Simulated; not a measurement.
Someone meant to run the program with B3LYP/cc-pVDZ on C2H6O2, triplet, at the geometry of the source list (a higher spin typed on purpose: for a closed-shell molecule this is an excited state).

Here is a job for the program.
Input:
```yaml
crystal:
  periodic: [false, false, false]
  atoms:
    - {symbol: O, position_ang: [1.30260000, -0.68770000, 0.16370000]}
    - {symbol: C, position_ang: [0.54770000, 0.48680000, -0.07300000]}
    - {symbol: C, position_ang: [-0.89320000, 0.05090000, -0.34010000]}
    - {symbol: O, position_ang: [-1.44480000, -0.61330000, 0.76470000]}
    - {symbol: H, position_ang: [2.21430000, -0.44810000, 0.34940000]}
    - {symbol: H, position_ang: [0.57520000, 1.14410000, 0.80610000]}
    - {symbol: H, position_ang: [0.93500000, 1.03380000, -0.94260000]}
    - {symbol: H, position_ang: [-1.51960000, 0.92540000, -0.52550000]}
    - {symbol: H, position_ang: [-0.90580000, -0.59780000, -1.22740000]}
    - {symbol: H, position_ang: [-0.81140000, -1.29420000, 1.02450000]}
basis:
  gaussian:
    orbitals: cc-pVDZ
hamiltonian:
  xc: b3lypx
magnetization: {spin_polarized: true, initial_magnetization: 2}
```

What the program printed (banner, timings and long lists left out):

```
Error: YAML parse error: error: line 18 column 7: hamiltonian.xc: unknown variant `b3lypx`, expected one of `lda`, `lda-pw`, `pw92`, `pbe`, `pbesol`, `rpbe`, `revpbe`, `blyp`, `pbe0`, `revpbe0`, `b3lyp`, `b3lyp5`, `hse06`, `wpbeh`, `hiss`, `lc_wpbe`, `cam_b3lyp`, `hf`, `r2scan`, `r2scanh`, `r2scan0`, `r2scan50`
  --> <input>:18:7
   |
16 |     orbitals: cc-pVDZ
17 | hamiltonian:
18 |   xc: b3lypx
   |       ^ hamiltonian.xc: unknown variant `b3lypx`, expected one of `lda`, `lda-pw`, `pw92`, `pbe`, `pbesol`, `rpbe`, `revpbe`, `blyp`, `pbe0`, `revpbe0`, `b3lyp`, `b3lyp5`, `hse06`, `wpbeh`, `hiss`, `lc_wpbe`, `cam_b3lyp`, `hf`, `r2scan`, `r2scanh`, `r2scan0`, `r2scan50`
19 | magnetization: {spin_polarized: true, initial_magnetization: 2}
   |
```

Task: Find the mistake and give the fix.

Result: The functional is misspelt as b3lypx. The program stops before any SCF cycle: `Error: YAML parse error: error: line 18 column 7: hamiltonian.xc: unknown variant 'b3lypx', expected one of 'lda', 'lda-pw', 'pw92', 'pbe', 'pbesol', 'rpbe', 'revpbe', 'blyp', 'pbe0', 'revpbe0', 'b3lyp', 'b3lyp5', 'hse06', 'wpbeh', 'hiss', 'lc_wpbe', 'cam_b3ly`. Mend: type b3lyp.
Input:
```diff
 hamiltonian:
-  xc: b3lypx
+  xc: b3lyp
 magnetization: {spin_polarized: true, initial_magnetization: 2}
```
The mended run converges to -229.99639 Eh.
